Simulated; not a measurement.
Results of a calculation; reference values are marked as such.
Ionisation of neutral lawrencium, [Rn] 5f14 7s2 7p1, to Lr+, [Rn] 5f14 7s2, under several functionals. Scalar-relativistic Kohn-Sham, spin-polarised, spherical densities, finite nucleus; open shells are filled with parallel spins first (spin-orbit coupling, left out, can overturn this in heavy ions); a radial shooting solver on a logarithmic mesh with Libxc functionals.

| functional | E(Lr) (hartree) | Exc (hartree) | IE (eV) | -e(HOMO) (eV) | <r> HOMO (bohr) | IE error (eV) |
|---|---|---|---|---|---|---|
| r2SCAN | -37496.5733 | -581.9424 | 4.003 | 2.209 | 5.044 | -0.957 |
| exchange-only PBE | -37485.3602 | -575.2051 | 3.576 | 1.723 | 5.515 | -1.384 |
| OLYP | -37503.4522 | -593.7985 | 3.765 | 1.880 | 5.183 | -1.195 |
| XLYP | -37495.0722 | -584.9234 | 3.870 | 1.897 | 5.240 | -1.090 |
| HCTH/407 | -37509.9106 | -600.5290 | 4.017 | 2.122 | 5.054 | -0.943 |
| exchange-only B88 | -37487.7070 | -577.5315 | 3.554 | 1.722 | 5.445 | -1.406 |
| Wu-Cohen GGA | -37489.8136 | -579.7406 | 3.999 | 2.118 | 5.089 | -0.961 |
| PBEsol | -37483.4471 | -573.4763 | 4.012 | 2.125 | 5.098 | -0.948 |
| revPBE | -37492.6877 | -582.6386 | 3.978 | 2.109 | 5.132 | -0.982 |
| LDA (Slater exchange, Perdew-Zunger correlation) | -37474.1951 | -564.3369 | 4.084 | 2.138 | 5.125 | -0.876 |
| PBE | -37491.9845 | -581.9160 | 4.009 | 2.120 | 5.140 | -0.951 |

NIST Atomic Spectra Database: 4.96 eV (measured). Closest: LDA (Slater exchange, Perdew-Zunger correlation). The Delta-SCF values span 0.53 eV, the total energies 35.72 hartree. The highest occupied level is 7p. Open shells are spherical and high-spin; term and fine-structure splittings are not resolved. Spin-orbit splitting is averaged out at the scalar-relativistic level.

Timing: 22 timed runs behind this needed 0.44 to 0.83 s of wall time each (median 0.48 s), on one thread of Arm Neoverse N1. The hosts were shared with other jobs.
